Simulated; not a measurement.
```yaml
crystal:
  periodic: [false, false, false]
  atoms:
    - {symbol: C, position_ang: [-0.906039, -1.879800, -0.612324]}
    - {symbol: C, position_ang: [-0.294716, 0.486691, 0.837364]}
    - {symbol: S, position_ang: [3.069142, 0.767419, 2.161068]}
    - {symbol: B, position_ang: [1.471858, 2.561137, -0.093006]}
    - {symbol: F, position_ang: [1.748081, 4.470362, -1.641167]}
    - {symbol: H, position_ang: [-1.106723, -3.510655, 0.637725]}
    - {symbol: H, position_ang: [0.549208, -2.310488, -2.008630]}
    - {symbol: H, position_ang: [-2.698535, -1.625304, -1.613235]}
    - {symbol: H, position_ang: [-1.665037, 0.953145, 2.299703]}
basis:
  gaussian: {orbitals: x2c-TZVPPall}
hamiltonian: {xc: {name: SPW92}}
scf: {lower_state_search: full}
output: {forces: true}
```

```sh
$ dft run in.yaml --threads 2 --pin off --events-out ev --progress --plain --max-ram 4352MiB
```

Shortened log:

```
Functional definition: SPW92
1214 factors; their error is unknown
mean field evaluation 1: about -16276.4619 eV, gradient 6.7e1 eV
mean field evaluation 2: about -15746.0969 eV, gradient 2.6e2 eV
mean field evaluation 4: about -15941.2116 eV, gradient 2.9e2 eV
mean field evaluation 8: about -16287.6090 eV, gradient 1.1e1 eV
mean field evaluation 16: about -16288.2304 eV, gradient 2.8e-3 eV
mean field -16288.23036677 eV, -598.5814254196 hartree, gradient 2.7e-6 eV, S^2 0.000000; 10 other end points of the search recorded, 0 dependent functions left out
reference -16288.23042156 eV, -598.5814274332 hartree; 23, 23 occupied and 199, 199 virtual orbitals, 1214 factors
Total energy: -16288.23042156 eV, -598.5814274332 hartree
Relativity: scalar
Atom 0 at    -0.906039    -1.879800    -0.612324 Å, force    -0.460452    -1.545888    -1.023189 eV/Å
Atom 1 at    -0.294716     0.486691     0.837364 Å, force    -0.915147     0.296671     1.117291 eV/Å
Atom 2 at     3.069142     0.767419     2.161068 Å, force    -1.139906     0.526554    -0.965046 eV/Å
Atom 3 at     1.471858     2.561137    -0.093006 Å, force     0.075235     0.702507    -0.564657 eV/Å
Atom 4 at     1.748081     4.470362    -1.641167 Å, force    -0.277623    -2.083783     1.682693 eV/Å
Atom 5 at    -1.106723    -3.510655     0.637725 Å, force     0.305065     2.354509    -1.709645 eV/Å
Atom 6 at     0.549208    -2.310488    -2.008630 Å, force    -2.061853     0.680454     2.043139 eV/Å
Atom 7 at    -2.698535    -1.625304    -1.613235 Å, force     2.527245    -0.290083     1.440564 eV/Å
Atom 8 at    -1.665037     0.953145     2.299703 Å, force     1.947436    -0.640940    -2.021151 eV/Å
Dipole moment:    -0.671495    -1.151442     0.373936 e Å
```

In this input the coordinates are in bohr but typed as ångström. Self-consistency was reached. The result belongs to that input, not to the molecule as meant.
